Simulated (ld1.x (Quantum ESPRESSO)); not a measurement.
Plane-wave convergence, PAW potential for Zn

zinc, PAW, made with ld1.x (Quantum ESPRESSO) 7.5 (PBE, scalar-relativistic). Core [Ar], reference 3d10 4s1.75 4p0.25. Waves: 4s (bound): rcut 1.30, rcutus 1.75 bohr; 4s channel at 1.35 Ry: rcut 1.30, rcutus 1.75 bohr; 4p (bound): rcut 2.00, rcutus 2.40 bohr; 4p channel at 0.4 Ry: rcut 2.00, rcutus 2.40 bohr; 3d (bound): rcut 1.05, rcutus 1.45 bohr; 3d channel at -0.15 Ry: rcut 1.05, rcutus 1.45 bohr. Local part: all-electron potential smoothed inside 1.80 bohr (lloc = -1). Core correction: Bessel-smoothed model core inside 0.85 bohr. Augmentation charge: BESSEL, radius 0.85 bohr.

The pseudo-atom Hamiltonian at the reference potential is diagonalised in spherical Bessel functions j_l(qr) that vanish at 20 bohr, with q² up to the cutoff. All-electron valence levels (Ry): 4s -0.4693, 4p -0.1038, 3d -0.7901.

Problem. How do the lowest levels (Ry) of each channel move with the cutoff, and are there ghosts?

Solution.

```csv
cutoff (Ry),s #1,s #2,p #1,p #2,d #1,d #2,f #1,Σ f·Δε (mRy)
8,-0.4623,-0.0151,-0.1036,0.0321,0.0468,0.1344,0.0984,8380.7
18,-0.4691,-0.0157,-0.1038,0.0321,-0.0994,0.0511,0.0984,6906.9
30,-0.4692,-0.0158,-0.1038,0.0321,-0.6597,0.0483,0.0984,1303.7
50,-0.4693,-0.0158,-0.1038,0.0321,-0.7891,0.0481,0.0984,9.8
70,-0.4693,-0.0158,-0.1038,0.0321,-0.7896,0.0481,0.0984,4.5
110,-0.4693,-0.0158,-0.1038,0.0321,-0.7900,0.0481,0.0984,0.6
400,-0.4693,-0.0158,-0.1038,0.0321,-0.7901,0.0481,0.0984,0.0
```

Result: no extra level below or beside the all-electron valence levels (s, p, d, f tested); 10 mRy is reached at 50 Ry and 1 mRy at 90 Ry.

Time and hardware: the run behind this took 1.4 s on one thread (processor not recorded).
